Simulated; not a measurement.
The strontium ion Sr2+, configuration [Ar] 3d10 4s2 4p5.5 4d0.5 (fractional occupations, a model configuration). Method: scalar-relativistic Kohn-Sham, LDA (Slater exchange, Perdew-Zunger correlation), spin-polarised, spherical densities, finite nucleus; open shells are filled with parallel spins first (spin-orbit coupling, left out, can overturn this in heavy ions); Fermi nuclear charge, rms radius 4.224 fm; computed with a radial shooting solver on a logarithmic mesh with Libxc functionals.

Local quantities along the radius. ELF = 1/(1 + alpha^2) is the electron localisation function; alpha = (tau - tau_W)/tau_unif compares the Pauli kinetic energy density with that of the uniform gas (summed over spins); s = |grad rho|/(2 (3 pi^2)^(1/3) rho^(4/3)) is the reduced gradient; -r V(r) is the screened charge that the Kohn-Sham potential of spin up presents (atomic units). tau is taken from the large components.

r (bohr),ELF,alpha,s,-r V(r)
0.003586,0.999,0.02300,0.4861,37.40
0.004783,0.999,0.02569,0.4764,37.20
0.006379,0.999,0.03015,0.4770,36.93
0.008508,0.999,0.03764,0.4885,36.57
0.01135,0.997,0.05087,0.5123,36.10
0.01514,0.994,0.07611,0.5510,35.50
0.02003,0.984,0.1273,0.6059,34.75
0.02671,0.941,0.2497,0.6788,33.78
0.03562,0.765,0.5547,0.7428,32.58
0.04751,0.423,1.168,0.6995,31.11
0.06337,0.307,1.504,0.4610,29.35
0.08452,0.513,0.9735,0.2917,27.28
0.1127,0.751,0.5762,0.3518,24.89
0.1492,0.746,0.5835,0.5099,22.31
0.1989,0.416,1.185,0.5988,19.43
0.2653,0.290,1.564,0.3124,16.39
0.3539,0.637,0.7556,0.2329,13.33
0.472,0.779,0.5328,0.4342,10.48
0.6296,0.602,0.8132,0.7282,8.118
0.833,0.217,1.902,0.7811,6.316
1.111,0.449,1.108,0.4272,4.921
1.482,0.813,0.4802,0.6217,3.890
1.976,0.709,0.6411,1.126,3.194
2.636,0.242,1.770,2.114,2.763
3.516,0.022,6.636,3.965,2.481
4.652,0.003,18.80,7.346,2.298
6.205,0.000,66.21,18.42,2.159

On this mesh the ELF has minima near r = 0.063, 0.23, 0.83 bohr, which separate the shells, and maxima near 0.13 (0.78), 0.47 (0.78), 1.5 (0.81).

The run behind this took 0.25 s of wall time on one thread (processor not recorded).
